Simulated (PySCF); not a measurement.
Working out the ionisation energy of Po²⁺

Po²⁺ [Xe] 4f14 5d10 6s2 6p2 (3P) → Po³⁺ [Xe] 4f14 5d10 6s2 6p1 (2P). All numbers are calculated (PySCF 2.14, scalar relativity through the core potential, in def2-TZVPPD with the def2 core potential (60 electrons) (7s6p4d2f, 59 functions)). Frozen: 5s2 5p6 5d10. Energies in hartree (1 hartree = 27.21139 eV):

| part | Po²⁺ (lower) | Po³⁺ (upper) |
| --- | --- | --- |
| UHF | -235.816921 | -234.876012 |
| CCSD correlation | -0.048971 | -0.037428 |
| (T) | -0.000806 | -0.000324 |

Problem. What does Hartree-Fock give?

Solution. (-234.876012) − (-235.816921) = 0.940909 hartree = 25.603 eV.

Problem. What do CCSD and CCSD(T) give?

Solution. The CCSD correlation energies differ by 0.011543 hartree = 0.314 eV and the triples by 0.000482 hartree = 0.013 eV, so CCSD gives 25.917 eV and CCSD(T) 25.930 eV.

Reference: 27.3 ± 0.7 eV (semi-empirical (NIST evaluation); NIST Atomic Spectra Database, ionization energies), between the lowest levels; spin-orbit coupling is absent from the calculation.

What remains against the reference includes basis incompleteness, the frozen core and higher excitations.
